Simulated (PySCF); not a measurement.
Match each property card to its molecule.

Structures:
1. `[CH3][Mo]([CH3])([CH3])([CH3])=[O]`
2. `FC(F)(CBC)F`
3. `[Si](I)(I)(C)C`
4. `[SiH3][SiH2]O[SiH2]N([SiH3])[SiH3]`
5. `CCOCC`

Card P (geometry PBE0-D3(BJ)/def2-TZVP):
* Rotational constants A, B, C: 18.294, 2.263, 2.120 GHz
* Static isotropic polarisability (CAM-B3LYP/aug-cc-pVTZ): 58.5 au
* Strongest line among the 10 lowest singlet transitions (TDDFT CAM-B3LYP/aug-cc-pVTZ): S2/S3 at 7.24 eV (171 nm, f = 0.065 summed over these states)
* Largest of the computed one-bond spin–spin couplings (means over like bonds) (B3LYP/pcJ-2, spin–dipole term left out): 13C–1H +141.9 (×4), 13C–1H +131.3 (×6), 13C–13C +39.0 (×2), 17O–13C +23.4 (×2) Hz
* Lowest triplet excitation (Tamm–Dancoff) (TDA CAM-B3LYP/aug-cc-pVTZ): 6.47 eV
* HOMO energy (CAM-B3LYP/aug-cc-pVTZ): -8.81 eV
* Dipole moment (CAM-B3LYP/aug-cc-pVTZ): 1.13 D

Card Q (geometry PBE0-D3(BJ)/def2-SVP):
* Rotational constants A, B, C: 5.077, 1.398, 1.379 GHz
* Static isotropic polarisability (PBE0/def2-SVPD): 54.1 au
* 13C chemical shifts (computed TMS as zero) by class (GIAO PBE0/pcSseg-1): 132.6 (1 C), 39.6 (1 C), 15.9 (1 C) ppm
* Lowest singlet excitation (TDDFT PBE0/def2-SVPD): 6.12 eV (202 nm, f = 0.001)
* Lowest triplet excitation (Tamm–Dancoff) (TDA PBE0/def2-SVPD): 5.42 eV
* Isotropic shieldings of nuclei other than C and H, by class (GIAO PBE0/pcSseg-1): 13 (1 B), 254 (3 F) ppm

Card R (geometry PBE0-D3(BJ)/def2-SVP):
* Rotational constants A, B, C: 2.497, 2.230, 1.866 GHz
* Static isotropic polarisability (CAM-B3LYP/def2-SVPD): 101.7 au
* HOMO energy (CAM-B3LYP/def2-SVPD): -8.78 eV
* 13C chemical shifts (computed TMS as zero) by class (GIAO B3LYP/pcSseg-1 (def2-TZVP on Mo)): 51.5 (4 C) ppm
* Lowest singlet excitation (TDDFT CAM-B3LYP/def2-SVPD): 2.92 eV (424 nm, f = 0.004)
* Lowest triplet excitation (Tamm–Dancoff) (TDA CAM-B3LYP/def2-SVPD): 2.50 eV
* Dipole moment (CAM-B3LYP/def2-SVPD): 2.60 D

Card S (geometry PBE0-D3(BJ)/def2-SVP):
- Rotational constants A, B, C: 1.174, 0.711, 0.623 GHz
- Static isotropic polarisability (wB97X-D/def2-SVPD): 142.2 au
- Vertical ionisation energy (ΔSCF wB97X-D/def2-SVPD): 9.66 eV
- Isotropic shieldings of nuclei other than C and H, by class (GIAO HF/pcSseg-1): 269 (1 N), 317 (1 O), 425 (1 Si), 431 (1 Si), 437 (2 Si), 485 (1 Si) ppm
- Core binding energies (ΔSCF SCAN, pcX-2 on the ionised atom, pcseg-1 elsewhere, spin-free X2C, 2p3/2 from a spin–orbit splitting computed afterwards within the 2p shell): Si2p3/2 106.4, Si2p3/2 107.1 (×2), Si2p3/2 107.2, Si2p3/2 107.6, N1s 403.9, O1s 537.6, Si1s 1846.1, Si1s 1847.0 (×2), Si1s 1847.0, Si1s 1847.6 eV

Card T (geometry PBE0-D3(BJ)/def2-SVP):
* Rotational constants A, B, C: 1.780, 0.457, 0.411 GHz
* Static isotropic polarisability (PBE0/def2-SVPD): 123.1 au
* Strongest line among the 10 lowest singlet transitions (TDDFT PBE0/def2-SVPD): S9 at 6.77 eV (183 nm, f = 0.068)
* Dipole moment (PBE0/def2-SVPD): 2.34 D
* 13C chemical shifts (computed TMS as zero) by class (GIAO PBE0/pcSseg-1 (def2-TZVP on I)): 16.7 (2 C) ppm
* HOMO energy (PBE0/def2-SVPD): -7.37 eV
* Vertical ionisation energy (ΔSCF PBE0/def2-SVPD): 9.18 eV

Species are written as SMILES; each is one conformer at its optimised geometry, gas phase (atoms past krypton carry core potentials, spin–orbit coupling is left out); the electronic structure was computed with PySCF and density fitting. NMR classes are plain means over equivalent atoms (diastereotopic ones count apart unless rotation or inversion swaps them), as if these changed places fast.

Which card belongs to which structure?

P = 5, Q = 2, R = 1, S = 4, T = 3. What ties each card to its structure:
- 1 (card R), C4H12MoO, monoisotopic mass 174.0 u, 6 heavy atoms: 4 C in 1 class; an asymmetric top with C = 1.866 GHz; polarisability 101.7 au for 86 electrons; dipole 2.60 D. NMR values of atoms bound to Mo lack the spin–orbit term that these neighbours bring.
- 2 (card Q), C3H6BF3, monoisotopic mass 110.1 u, 7 heavy atoms: 3 C in 3 classes; the least shielded carbon (132.6 ppm) is a CF3 carbon; a nearly prolate symmetric top with C = 1.379 GHz; polarisability 54.1 au for 56 electrons.
- 3 (card T), C2H6I2Si, monoisotopic mass 311.8 u, 5 heavy atoms: 2 C in 1 class; an asymmetric top with C = 0.411 GHz, the lowest such constant on the cards; polarisability 123.1 au for 138 electrons; dipole 2.34 D.
- 4 (card S), H13NOSi5, monoisotopic mass 183.0 u, 7 heavy atoms: core lines of N, O and Si; an asymmetric top with C = 0.623 GHz; polarisability 142.2 au for 98 electrons.
- 5 (card P), C4H10O, monoisotopic mass 74.1 u, 5 heavy atoms: an asymmetric top with C = 2.120 GHz, the highest such constant on the cards; polarisability 58.5 au for 42 electrons; dipole 1.13 D.

Cost: 16 timed runs behind this (inputs of 11 to 20 atoms) needed 12 s to 9.1 min of wall time each (median 2.7 min), on 1 to 2 threads of various Arm Neoverse and Intel Xeon processors. For example: PBE0/pcSseg-1 NMR shielding (13 atoms), 12 s on one thread; PBE0/pcSseg-1 I:def2-TZVP NMR shielding (11 atoms), 32 s on one thread; TDDFT PBE0/def2-SVPD (2 runs, 11 to 13 atoms), 2.2 to 2.5 min each on one thread; TDDFT CAM-B3LYP/aug-cc-pVTZ (15 atoms), 3.3 min on 2 threads; B3LYP/pcJ-2 indirect spin-spin coupling (15 atoms), 4.6 min on 2 threads; PBE0-D3(BJ)/def2-TZVP geometry optimisation (15 atoms), 9.1 min on 2 threads. Each time covers all that its run computed. The hosts were shared, so the times are rough.
